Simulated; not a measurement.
Reactions of C$_{3}$H$_{2}$F$_{3}$N, SMILES `N#CCC(F)(F)F`.

Gas-phase electronic energies from the program, PBE0-D4/def2-TZVP geometries. CCSD(T)/CBS is the MP2 limit (def2-TZVPP, def2-QZVPP) plus CCSD(T) − MP2 in def2-TZVPP, frozen cores. This one scheme is used for every species. Elements past krypton have def2 core potentials. For Ga, Sn outer-core shells are correlated without core-valence functions, which leaves a few kJ/mol of doubt a bond. Scalar relativity is left out up to krypton. Each species was taken in one conformer, which may not be the lowest.

```json
{"reaction": "`N#CCC(F)(F)F` + `CC` → `CCC(F)(F)F` + `CC#N`", "HF/CBS(def2) (kJ/mol)": "-36", "CCSD/CBS(def2) (kJ/mol)": "-35", "CCSD(T)/CBS(def2) (kJ/mol)": "-35"}
{"reaction": "`N#CCC(F)(F)F` + `[OH][SnH2][F]` → `[F][SnH2][O]C(F)(F)F` + `CC#N`", "HF/CBS(def2) (kJ/mol)": "-48", "CCSD/CBS(def2) (kJ/mol)": "-30", "CCSD(T)/CBS(def2) (kJ/mol)": "-29"}
{"reaction": "`N#CCC(F)(F)F` + H–F → `FCC(F)(F)F` + `C#N`", "HF/CBS(def2) (kJ/mol)": "54", "CCSD/CBS(def2) (kJ/mol)": "73", "CCSD(T)/CBS(def2) (kJ/mol)": "75"}
{"reaction": "`N#CCC(F)(F)F` + H₂O → `N#CO` + `CC(F)(F)F`", "HF/CBS(def2) (kJ/mol)": "42", "CCSD/CBS(def2) (kJ/mol)": "57", "CCSD(T)/CBS(def2) (kJ/mol)": "57"}
{"reaction": "`N#CCC(F)(F)F` + `CCOC` → `COCCC#N` + `CC(F)(F)F`", "HF/CBS(def2) (kJ/mol)": "-21", "CCSD/CBS(def2) (kJ/mol)": "-21", "CCSD(T)/CBS(def2) (kJ/mol)": "-21"}
{"reaction": "`N#CCC(F)(F)F` + `COC=O` → `COC(=O)CC#N` + `FC(F)F`", "HF/CBS(def2) (kJ/mol)": "-9", "CCSD/CBS(def2) (kJ/mol)": "-7", "CCSD(T)/CBS(def2) (kJ/mol)": "-7"}
{"reaction": "`N#CCC(F)(F)F` + `[OH][GaH2]` → `FC(F)(F)C[O][GaH2]` + `C#N`", "HF/CBS(def2) (kJ/mol)": "52", "CCSD/CBS(def2) (kJ/mol)": "56", "CCSD(T)/CBS(def2) (kJ/mol)": "56"}
```

Largest T1 diagnostic: 0.015, for `COC=O`.

Wall times of runs on species here (2 to 13 atoms): PBE0-D4/def2-TZVPP single point (19 runs), 0.15 to 11 s each on 2 to 4 threads, plus one NVIDIA H100 GPU for one of the runs; PBE0-D4/def2-TZVP vibrational analysis (17 runs), 0.8 s to 5.2 min each on 2 to 4 threads, plus one NVIDIA H100 GPU for 3 of the runs. They ran on various AMD EPYC, Arm Neoverse and Intel Xeon processors (where recorded). Some hosts and some GPUs were shared with other jobs. The program was a development build.
